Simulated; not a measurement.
C$_{2}$H$_{7}$BO$_{2}$S (`BSC(O)OC`), relaxed with RKS PBE0-D4/def2-TZVP in the Gaussian-basis code of the program from a PBE-D4/def2-SVP geometry. The force threshold is 0.005 eV/Å; the program also tests the step.

The species carries charge 0 and has multiplicity 1.

Start:

```xyz
13

B    -0.708    1.555    1.673
S    -0.424   -0.182    1.548
C     0.888   -0.306    0.121
O     2.082   -0.763    0.603
O     0.425   -1.161   -0.863
C    -0.687   -0.692   -1.610
H    -0.150    2.329    0.917
H    -1.479    1.928    2.532
H     1.013    0.747   -0.223
H     1.986   -1.724    0.758
H    -0.893   -1.448   -2.389
H    -0.465    0.285   -2.098
H    -1.587   -0.568   -0.968
```

Question: How much energy does the relaxation release, and in how many steps? (Estimate.)

Answer: the program gave: 7.04 kJ/mol, in 8 steps, 1 of them rejected.

Question: Which bonds change most? (An estimate is asked.)

Answer: the program gave: S2–C3 from 1.943 to 1.876 Å; B1–H7 from 1.217 to 1.195 Å; B1–H8 from 1.213 to 1.192 Å; C3–H9 from 1.116 to 1.096 Å.

Question: Give the relaxed structure. (Best estimate.)

Answer: the program gave:
```xyz
13

B    -0.696    1.537    1.653
S    -0.382   -0.183    1.535
C     0.857   -0.304    0.132
O     2.066   -0.752    0.586
O     0.394   -1.168   -0.838
C    -0.688   -0.676   -1.598
H    -0.173    2.302    0.898
H    -1.449    1.894    2.505
H     0.987    0.718   -0.240
H     1.986   -1.691    0.787
H    -0.885   -1.413   -2.374
H    -0.434    0.283   -2.065
H    -1.583   -0.547   -0.981
```

Wall-clock time of a run on this molecule (13 atoms): PBE0-D4/def2-TZVP relaxation, 30 s. It ran on one NVIDIA H100 GPU, with 2 threads of AMD EPYC 7R13. The host and GPU were shared, and the program was a development build.
